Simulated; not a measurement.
Reactions of FH5SiSn, SMILES `F[SiH2][SnH3]`.

Calculated with an electronic-structure code (gas phase, PBE0-D4/def2-TZVP geometries, no zero-point term in ΔE). CBS: MP2 limit from def2 TZ/QZ plus the TZ coupled-cluster correction, frozen cores. This one scheme is used for every species. DFT in def2-TZVPP. B3LYP here is the variant with VWN-RPA as its local correlation; programs differ in this. Elements past krypton have def2 core potentials. For Sn outer-core shells are correlated without core-valence functions, which leaves a few kJ/mol of doubt a bond. Each species was taken in one conformer, which may not be the lowest.

```
                                                                reaction  B3LYP-D4 (kcal/mol)  CCSD/CBS(def2) (kcal/mol)  B2PLYP (kcal/mol)  PBE-D4 (kcal/mol)
                         `F[SiH2][SnH3]` + `CF` → `FC[SiH2][SnH3]` + H–F                 33.7                       33.4               35.0               30.0
                   `F[SiH2][SnH3]` + `CCC` → `CC[CH2][SnH3]` + `F[SiH3]`                 11.0                        9.4               10.1               12.6
                       `F[SiH2][SnH3]` + `OCO` → `OCO[SiH2]F` + `[SnH4]`                -21.8                      -21.4              -22.5              -17.2
                    `F[SiH2][SnH3]` + `C=C` → `C=[CH][SnH3]` + `F[SiH3]`                  9.6                        8.5                8.4               11.3
             `F[SiH2][SnH3]` + `O[SiH2]F` → `F[SiH2]O[SiH2]F` + `[SnH4]`                -27.0                      -27.1              -27.8              -21.5
         `F[SiH2][SnH3]` + `OC(F)(F)F` → `FC(F)(F)[O][SnH3]` + `F[SiH3]`                 -6.2                       -6.4               -6.8               -2.2
           `F[SiH2][SnH3]` + `CC1=CC1` → `[SnH3][CH2]C1=CC1` + `F[SiH3]`                  7.9                        7.1                7.4                9.6
                     `F[SiH2][SnH3]` + `C=N` → `C=[N][SnH3]` + `F[SiH3]`                  6.3                        6.4                5.2                8.7
`F[SiH2][SnH3]` + `C1[SiH2][SiH2]1` → `F[SiH2][SiH]1C[SiH2]1` + `[SnH4]`                  1.8                        3.2                2.3                0.6
                   `F[SiH2][SnH3]` + `N=C=O` → `O=C=N[SiH2]F` + `[SnH4]`                -20.8                      -20.8              -21.9              -16.4
```

(1) Give the CCSD(T)/CBS values in the same order. (Best estimate.)

Largest T1 diagnostic: 0.018, for `N=C=O`.

## Answers

(1) The calculation gave: 32.4, 9.0, -21.1, 8.1, -26.4, -6.4, 6.6, 6.0, 2.6, -20.1 kcal/mol.

Wall-clock times of runs on species here (2 to 14 atoms): PBE-D4/def2-TZVPP single point (24 runs), 0.2 to 3.2 s each on 2 to 4 threads, plus one NVIDIA H100 GPU for one of the runs; B3LYP-D4/def2-TZVPP single point (24 runs), 0.25 to 7 s each on 2 to 4 threads, plus one NVIDIA H100 GPU for one of the runs; PBE0-D4/def2-TZVP relaxation (24 runs), 0.76 to 51 s each on 2 to 4 threads, plus one NVIDIA H100 GPU for one of the runs; PBE0-D4/def2-TZVP vibrational analysis (18 runs), 1.2 s to 2.8 min each on 2 to 4 threads. They ran on various AMD EPYC and Arm Neoverse processors (where recorded). Some hosts and some GPUs were shared, so the times are rough. The program was a development build.
